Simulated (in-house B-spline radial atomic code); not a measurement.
Inner levels of meitnerium as electrons are removed. A shift is the extra binding of the orbital against the neutral atom ([Rn] 5f14 6d7 7s2). Computed with a radial B-spline atomic code at the basis-set limit: non-relativistic Hartree-Fock, average of the configuration, point nuclei.

For ions that NIST doesn't list, the configuration is carried over from the isoelectronic series.

This level leaves out relativity, spin-orbit splitting included, which matters for heavy ions.

| ion | configuration | shift of 1s (eV) | radius of 1s (bohr) | Σ<r²> (bohr²) | change of density at nucleus (bohr⁻³) |
| --- | --- | --- | --- | --- | --- |
| Mt100+ | [He] 2s2 2p5 | 11604.6 | 0.013841 | 0.021613 | -26337.2 |
| Mt101+ | [He] 2s2 2p4 | 12267.4 | 0.013835 | 0.018758 | -25372.6 |
| Mt102+ | [He] 2s2 2p3 | 12934.3 | 0.01383 | 0.015949 | -24400.1 |
| Mt103+ | [He] 2s2 2p2 | ? | ? | ? | ? |
| Mt104+ | [He] 2s2 2p1 | ? | ? | ? | ? |
| Mt105+ | [He] 2s2 | 14959.4 | 0.013812 | 0.0077804 | -21435.6 |
| Mt106+ | [He] 2s1 | 15540.2 | 0.013812 | 0.0041256 | -70678 |
| Mt107+ | 1s2 | 16123.5 | 0.013809 | 0.00050872 | -120488 |
| Mt108+ | 1s1 | 17972.8 | 0.013761 | 0.0002525 | -527670 |

Task: Fill in the row of Mt103+.

Result: shift of 1s (eV): 13605.3; radius of 1s (bohr): 0.013824; Σ<r²> (bohr²): 0.013183; change of density at nucleus (bohr⁻³): -23419.8.

Task: Fill in the row of Mt104+.

Result: shift of 1s (eV): 14280.3; radius of 1s (bohr): 0.013818; Σ<r²> (bohr²): 0.01046; change of density at nucleus (bohr⁻³): -22431.6.

Run times: 10 timed runs behind this took 0.01 to 0.13 s of wall time each (median 0.03 s), on one thread (processor not recorded).
